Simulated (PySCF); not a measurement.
BBr3, triplet, neutral, at the GFN2-xTB geometry of its anion, which is slightly pyramidal (a higher spin typed on purpose: for this closed-shell molecule the triplet is an excited state).

Here is a job for PySCF.
```python
from pyscf import gto, scf, dft

mol = gto.M(
    atom='''
B     0.02149908   -0.02457271   -0.04758981
Br   -1.60547699   -1.16290569   -0.12149488
Br    0.01555139    1.76890099   -0.90300304
Br    1.58685430   -0.60248491    1.03129646
''',
    basis='sto-3g',
    spin=2,
    verbose=4,
)

mf = dft.UKS(mol)
mf.xc = 'm062x'
mf.kernel()
mf.analyze()
```

**Question.** What does this run give for the dipole moment, total energy, <S^2>, number of basis functions, HOMO energy, nuclear repulsion energy?

**Answer.** 
* **dipole moment**: 0.13 D
* **total energy**: -7662.575563 Ha
* **<S^2>**: 2.007
* **number of basis functions**: 59
* **HOMO energy**: -2.20 eV
* **nuclear repulsion energy**: 705.1336 Eh

These values belong to the state on which the SCF converged, which isn't shown to be the lowest.
